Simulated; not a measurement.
Initial-state core-level shifts of the berkelium ion Bk3+ when its valence configuration changes from [Rn] 5f8. Method: scalar-relativistic Kohn-Sham, BLYP, spin-polarised, spherical densities, finite nucleus; open shells are filled with parallel spins first (spin-orbit coupling, left out, can overturn this in heavy ions); Fermi nuclear charge, rms radius 5.82 fm (estimated from 0.836 A^(1/3) + 0.57 fm); computed with a radial shooting solver on a logarithmic mesh with Libxc functionals. Shifts are changes of the shell-averaged eigenvalues in eV (positive: less bound); the change of the density at the nucleus, which sets a Mossbauer isomer shift, is in e/bohr^3, on a base of 1.055e+07.

valence	2s	3d	5d	6p	density at nucleus
5f7 7s1	-7.641	-7.974	-7.300	-4.471	+612
5f7.5 7p0.5	-4.473	-4.630	-4.322	-2.920	+74
5f6.5 7p1.5	-14.040	-14.557	-13.443	-8.839	+251
5f6 7p2	-19.097	-19.817	-18.203	-11.821	+351
5f7 7p1	-9.105	-9.433	-8.755	-5.843	+157
5f6.5 7s1 7p0.5	-12.594	-13.115	-12.010	-7.501	+727
5f7 6d1	-5.568	-5.937	-5.284	-2.648	+138

Cost: 8 timed runs behind this took 0.37 to 0.4 s of wall time each (median 0.38 s), on one thread (processor not recorded).
